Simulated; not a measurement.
Reaction (cleavage of the Si–Si bond): `F[SiH](Cl)[SiH2][SiH3]` + `BNC` → `BN(C)[SiH2][SiH3]` + `F[SiH2]Cl`

Gas-phase electronic energies from the program, PBE0-D4/def2-TZVP geometries. CCSD(T)/CBS adds triple-zeta CCSD(T) − MP2 to the extrapolated MP2 energy (def2 sets, frozen cores). This one scheme is used for every species. DFT in def2-TZVPP. B3LYP here is the variant with VWN-RPA as its local correlation; programs differ in this. Each species was taken in one conformer, which may not be the lowest.

(1) Is it downhill or uphill in electronic energy at CCSD(T)/CBS, and by how much? (An estimate is asked.)

(2) What do these levels give: r2SCAN-D4, B2PLYP, PBE, PBE0, B3LYP, MP2/def2-TZVPP? (An estimate is asked.)

Largest T1 diagnostic among the species: 0.013.

Answers

(1) Computed: Downhill: ΔE = -0.35 eV.

(2) Computed: r2SCAN-D4 -0.24, B2PLYP -0.33, PBE -0.07, PBE0 -0.15, B3LYP -0.23, MP2/def2-TZVPP -0.46 eV.

The D4 term adds −0.05 eV with B3LYP and −0.03 eV with PBE0; it sums over pairs of atoms, weighted by their polarisabilities, and B3LYP, whose exchange is more repulsive, gets the larger term. From PBE to PBE0 (25 % exact exchange), in def2-TZVPP and without D4, ΔE moves by −0.07 eV.

Wall times of runs on species here (5 to 15 atoms): PBE0-D4/def2-TZVPP single point (4 runs), 0.85 to 4.6 s each; CCSD(T)/def2-TZVPP single point (4 runs), 6.5 s to 18 min each. They ran on 2 to 4 threads of various AMD EPYC and Arm Neoverse processors. The hosts were shared, so the times are rough. The program was a development build.
